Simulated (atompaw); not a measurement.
**Building the PAW (atompaw) potential for Mo (PBE, scalar-relativistic).**

The input file (atompaw 4.2.0.5):

```
Mo 42
GGA-PBE scalarrelativistic loggrid 1500 logderivrange -7 5 301
5 5 4 0 0 0
5 0 0
5 1 0
4 2 6
0 0 0
c
c
c
v
v
c
c
v
v
c
v
2
2.25 1.80 2.20 1.90
n
n
y
0.3
n
custom rrkj gramschmidtortho sinc
bessel
1.65
1.65
2.00
1.80
2.25
2.25
PWSCFOUT
UPFDX 0.0125d0 UPFXMIN -7.d0 UPFZMESH 42.d0
END
```

Command:

```bash
atompaw < Mo.input > Mo.log
```

Resulting log (summary file):

```
Completed calculations for Mo (AE)

 Exchange-correlation type: GGA, Perdew-Burke-Ernzerhof

 Radial integration grid is logarithmic
 r0 =   2.0453037E-04 h =   8.5902757E-03   n =      1500 rmax =   8.0000000E+01

 Scalar relativistic calculation

 AEatom converged in  33 iterations
   nz     =  42.00
   delta  =       8.309135879927E-15

 All Electron Orbital energies:
  n  l      occupancy      energy
  1  0      2.0000000E+00 -1.4567862E+03
  2  0      2.0000000E+00 -2.0560326E+02
  3  0      2.0000000E+00 -3.4860227E+01
  4  0      2.0000000E+00 -4.5721918E+00
  5  0      0.0000000E+00 -2.5382179E-01
  2  1      6.0000000E+00 -1.8378508E+02
  3  1      6.0000000E+00 -2.7709577E+01
  4  1      6.0000000E+00 -2.6790126E+00
  5  1      0.0000000E+00 -5.5514514E-02
  3  2      1.0000000E+01 -1.6076491E+01
  4  2      6.0000000E+00 -1.6965961E-01

 Total energy
   Total                    :    -8097.18271079458282

 ---
 Completed calculations for Mo (SC)

 Exchange-correlation type: GGA, Perdew-Burke-Ernzerhof

 Radial integration grid is logarithmic
 r0 =   2.0453037E-04 h =   8.5902757E-03   n =      1500 rmax =   8.0000000E+01

 Scalar relativistic calculation

 SCatom converged in   5 iterations
   nz     =  42.00
   delta  =       3.753175356971E-15

 Valence Electron Orbital energies:
  n  l      occupancy      energy
   4  0      2.0000000E+00 -4.5721918E+00
   5  0      0.0000000E+00 -2.5382179E-01
   4  1      6.0000000E+00 -2.6790126E+00
   5  1      0.0000000E+00 -5.5514514E-02
   4  2      6.0000000E+00 -1.6965961E-01

 Total energy
   Total                    :    -8097.18271081190505
   Valence                  :     -363.05357528421808

 PAW parameters:
       lmax =            2
         rc =    2.2636406620180112
        irc =         1085
   rc_shape =    1.8105028958801881
    rc_vloc =    2.2060448327166613
    rc_core =    1.9062767211501774
   Vloc: truncated form - Vps(r)=A.sin(qr)/r for r<rc
   Projector type: RRKJ pseudization + Gram-Schmidt ortho.
   Sinc^2 compensation charge shape zeroed at   1.8105E+00

 Number of basis functions     6
 No.   n  nodes  l      Energy         Cp coeff         Occ
  1    4    3    0   -0.4572192E+01  0.1000000E+01  0.2000000E+01
  2    5    4    0   -0.2538218E+00  0.3466533E+00  0.0000000E+00
  3    4    2    1   -0.2679013E+01  0.1000000E+01  0.6000000E+01
  4    5    3    1   -0.5551451E-01  0.4153547E+00  0.0000000E+00
  5    4    1    2   -0.1696596E+00  0.1000000E+01  0.6000000E+01
  6  999    2    2    0.3000000E+00  0.1924629E-02  0.0000000E+00

 Eigenvalues of overlap operator (in the basis of projectors):
    1        2.16911988E-01
    2        3.65737135E-01
    3        5.60767523E-01
    4        7.39253021E+00
    5        8.42436966E+00
    6        2.89690617E+01

 Orbital leakage outside PAW augmentation regions
   orb  is_core?  %out_of_sphere
   1 0    T           0.00
   2 0    T           0.00
   3 0    T           0.00
   4 0    F           0.93
   5 0    F          88.09
   2 1    T          -0.00
   3 1    T           0.00
   4 1    F           3.08
   5 1    F          97.56
   3 2    T           0.00
   4 2    F          36.03

 Summary of PAW energies
   Total valence energy     :   -363.05358526163707
   Smooth energy            :     80.94035927551083
   One center               :   -443.99394453714791
   Smooth kinetic           :     36.68738514104247
   Vloc energy              :     38.46611170378057
   Smooth exch-corr         :    -14.58969205116743
   One-center xc            :   -232.53716750693167
```

The run took about 6.7 s on one core of a shared server CPU.
